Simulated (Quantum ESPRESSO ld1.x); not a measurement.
The numbers below are computed, except where a source is named.
All-electron atom: neutral mendelevium in [Rn] 5f13 7s1 6f1 (not the ground configuration).

Level of theory: non-relativistic Kohn-Sham, LDA (Slater exchange, Perdew-Zunger correlation), spin-polarised, spherical densities, point nucleus; open shells are filled with parallel spins first; relativity is left out, which matters for an element this heavy (ld1.x of Quantum ESPRESSO 7.5).

Energy parts (eV):
| part | energy |
|---|---|
| total | -871433.37 |
| kinetic | 871215.21 |
| electron-nucleus | -2068430.57 |
| Hartree | 339305.14 |
| exchange-correlation | -13523.15 |

Orbitals (lengths in bohr, moments of r in powers of bohr; r(90%) holds 90 % of the orbital's charge):
\begin{tabular}{lrrrrr}
orbital & occ. & eigenvalue (eV) & <r> & <r^4> & r(90%) \\ \hline
1s up & 1 & -121880 & 0.01497 & 2.252e-07 & 0.0266 \\
1s down & 1 & -121880 & 0.01497 & 2.252e-07 & 0.0266 \\
2s up & 1 & -21541.5 & 0.06242 & 0.00003469 & 0.0955 \\
2s down & 1 & -21541.5 & 0.06242 & 0.00003469 & 0.0955 \\
2p up & 3 & -20912.9 & 0.05257 & 0.00002137 & 0.0847 \\
2p down & 3 & -20912.9 & 0.05257 & 0.00002137 & 0.0847 \\
3s up & 1 & -5591.66 & 0.1543 & 0.001083 & 0.224 \\
3s down & 1 & -5591.47 & 0.1543 & 0.001083 & 0.224 \\
3p up & 3 & -5276.52 & 0.1459 & 0.0009300 & 0.217 \\
3p down & 3 & -5276.33 & 0.1459 & 0.0009300 & 0.217 \\
3d up & 5 & -4685.67 & 0.1259 & 0.0005813 & 0.194 \\
3d down & 5 & -4685.53 & 0.1259 & 0.0005813 & 0.194 \\
4s up & 1 & -1474.29 & 0.3240 & 0.01958 & 0.460 \\
4s down & 1 & -1474.18 & 0.3240 & 0.01958 & 0.460 \\
4p up & 3 & -1323.81 & 0.3218 & 0.01972 & 0.462 \\
4p down & 3 & -1323.69 & 0.3218 & 0.01971 & 0.462 \\
4d up & 5 & -1041.31 & 0.3147 & 0.01946 & 0.462 \\
4d down & 5 & -1041.18 & 0.3147 & 0.01946 & 0.462 \\
4f up & 7 & -645.552 & 0.2955 & 0.01738 & 0.451 \\
4f down & 7 & -645.381 & 0.2954 & 0.01737 & 0.451 \\
5s up & 1 & -321.828 & 0.6522 & 0.3149 & 0.918 \\
5s down & 1 & -321.235 & 0.6520 & 0.3147 & 0.918 \\
5p up & 3 & -260.022 & 0.6744 & 0.3700 & 0.957 \\
5p down & 3 & -259.417 & 0.6743 & 0.3699 & 0.957 \\
5d up & 5 & -149.901 & 0.7340 & 0.5606 & 1.06 \\
5d down & 5 & -149.278 & 0.7340 & 0.5608 & 1.06 \\
6s up & 1 & -44.2880 & 1.501 & 9.337 & 2.15 \\
6s down & 1 & -43.9145 & 1.503 & 9.353 & 2.15 \\
6p up & 3 & -27.7087 & 1.706 & 16.64 & 2.49 \\
6p down & 3 & -27.3713 & 1.705 & 16.49 & 2.48 \\
5f up & 7 & -19.4010 & 0.9957 & 3.009 & 1.57 \\
5f down & 6 & -18.8147 & 0.9977 & 3.037 & 1.58 \\
7s up & 1 & -6.5344 & 4.101 & 527.6 & 5.91 \\
7s down & 0 & -5.7445 & 4.131 & 563.1 & 6.01 \\
6f up & 1 & -0.4466 & 15.78 & 109200 & 22.6 \\
6f down & 0 & -0.2725 & 17.97 & 182400 & 25.6 \\
\end{tabular}

The highest occupied level is 6f up at -0.447 eV. The configuration is held as typed, so some empty levels lie below it. Virial ratio -V/T = 2.00025. Spin moment in Bohr magnetons: 3. The density falls to 0.001 e/bohr^3 at r = 4.59 bohr.

Timing: the run behind this took 1.4 s of wall time on one thread (processor not recorded).
